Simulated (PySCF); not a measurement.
The vertical singlet excitations below were computed for one of the candidates. The calculation used TDDFT PBE0/def2-SVPD, vertical, gas phase, core orbitals frozen in the response in PySCF 2.14.0, density-fitted response routines. Geometries: GFN2-xTB, one conformer each.

```csv
state,ν̃ (cm⁻¹),f,"main configurations (H = HOMO, L = LUMO)"
S1,36550,0.029,H→L (98%)
S2,44260,0.0014,H→L+1 (92%)
S3,49380,0.0006,"H-1→L (63%), H-3→L (28%)"
S4,49610,0.024,H→L+4 (85%)
S5,50920,0.0037,H→L+3 (86%)
S6,51130,0.106,H→L+2 (91%)
```

Orbital energies (eV): HOMO-3 -8.59, HOMO-2 -8.04, HOMO-1 -7.92, HOMO -5.99, LUMO -0.35, LUMO+1 0.47, LUMO+2 0.99.

Problem. Which structure fits? All have the formula C8H8.
A. `C#C[C@@]1(C=C)CC1=C`
B. `C#CCCC=C=C=C`
C. `C#CCCC1=CC1=C`

Solution. C. Its S1 lies at 4.53 eV; the nearest of the others has S1 at 4.16 eV. S1 is HOMO→LUMO (98%). Löwdin shares by element: HOMO carbon 88% or more; LUMO carbon 77% or more, hydrogen 8% or more. At the same level the other candidates give, for their lowest levels:
- `C#C[C@@]1(C=C)CC1=C`: 5.41 eV (f 0.004); 5.98 eV (f 0.081); 6.29 eV (f 0.016); 6.36 eV (f 0.022); 6.45 eV (f 0.037); T1 4.09 eV; HOMO -7.00, LUMO -0.27 eV
- `C#CCCC=C=C=C`: 4.16 eV (f 0.000); 5.24 eV (f 0.553); 5.66 eV (f 0.000); 5.78 eV (f 0.030); 5.78 eV (f 0.001); T1 2.70 eV; HOMO -6.81, LUMO -1.45 eV

Conformer computed: `[CH:1]#[C:2][CH2:3][CH2:4][C:5]1=[CH:6][C:7]1=[CH2:8]`: C2–C3–C4–C5 -179°, C3–C4–C5–C6 -1°.
Triplets come from the Tamm–Dancoff approximation.

Cost: 3 timed runs behind this (TDDFT PBE0/def2-SVPD; inputs of 16 atoms) took 33 to 60 s of wall time each, on one thread of various Arm Neoverse processors. The hosts were shared with other jobs.
